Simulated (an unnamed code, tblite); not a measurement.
Forces on (MeBe-mu-Me)2 (C4H12Be2) at its PBE-D4/def2-SVP geometry. The state is a singlet with charge 0.

The xTB rows come from tblite.

GFN1-xTB (tblite), largest force 1.29 eV/Å:

```xyz
18
positions Å, forces eV/Å
Be   -0.763    0.135    0.642    0.351   -0.150   -0.383
Be    0.675   -0.253   -0.712   -0.424    0.044    0.325
C    -1.590    0.915    1.912   -0.524    0.493    0.808
C     0.440   -1.250    0.822    0.460   -0.924    0.754
C     2.144   -0.074   -1.558    1.000    0.111   -0.460
C    -0.948    0.493   -1.157   -0.710    0.550   -0.921
H    -1.019    0.929    2.867   -0.536    0.154   -0.453
H    -2.553    0.406    2.150    0.563    0.454   -0.002
H    -1.860    1.969    1.681    0.068   -0.594    0.397
H     0.814   -2.057    0.146   -0.244    0.282    0.569
H     1.214   -1.116    1.603   -0.495   -0.348   -0.426
H    -0.440   -1.712    1.331    0.624    0.040   -0.259
H     2.976    0.221   -0.878   -0.334   -0.149   -0.642
H     2.484   -1.026   -2.031   -0.060    0.715    0.203
H     2.114    0.683   -2.372    0.277   -0.512    0.452
H    -2.013    0.266   -0.908    0.537    0.149   -0.392
H    -0.758   -0.090   -2.091   -0.340    0.395    0.436
H    -0.917    1.562   -1.448   -0.212   -0.709   -0.004
```

GFN2-xTB (tblite), largest force 1.13 eV/Å:

```
Be 0.400 -0.068 -0.342
Be -0.357 0.126 0.357
C -0.440 0.393 0.659
C 0.344 -0.865 0.613
C 0.816 0.072 -0.384
C -0.662 0.398 -0.821
H -0.607 0.185 -0.499
H 0.562 0.509 0.046
H 0.073 -0.658 0.460
H -0.216 0.292 0.627
H -0.514 -0.389 -0.436
H 0.679 0.042 -0.227
H -0.376 -0.163 -0.717
H -0.005 0.770 0.181
H 0.341 -0.565 0.495
H 0.551 0.204 -0.420
H -0.352 0.455 0.432
H -0.239 -0.738 -0.025
```

PBE-D4/def2-TZVP (unnamed code), largest force 0.41 eV/Å:

```
Be 0.139 -0.034 -0.122
Be -0.128 0.037 0.132
C -0.206 0.161 0.287
C 0.134 -0.237 0.208
C 0.366 0.022 -0.186
C -0.185 0.162 -0.244
H -0.146 0.004 -0.252
H 0.241 0.120 -0.067
H 0.077 -0.273 0.064
H -0.087 0.168 0.153
H -0.239 -0.030 -0.244
H 0.191 0.088 -0.113
H -0.234 -0.074 -0.195
H -0.107 0.260 0.121
H 0.011 -0.213 0.228
H 0.227 0.043 -0.065
H -0.054 0.122 0.197
H -0.001 -0.326 0.098
```

Wall time with 18 atoms in the input: PBE-D4/def2-TZVP single point in the unnamed code, 1.2 s on 4 threads on AMD EPYC 9R45. The hosts were shared, so the times are rough. The unnamed code was a development build.
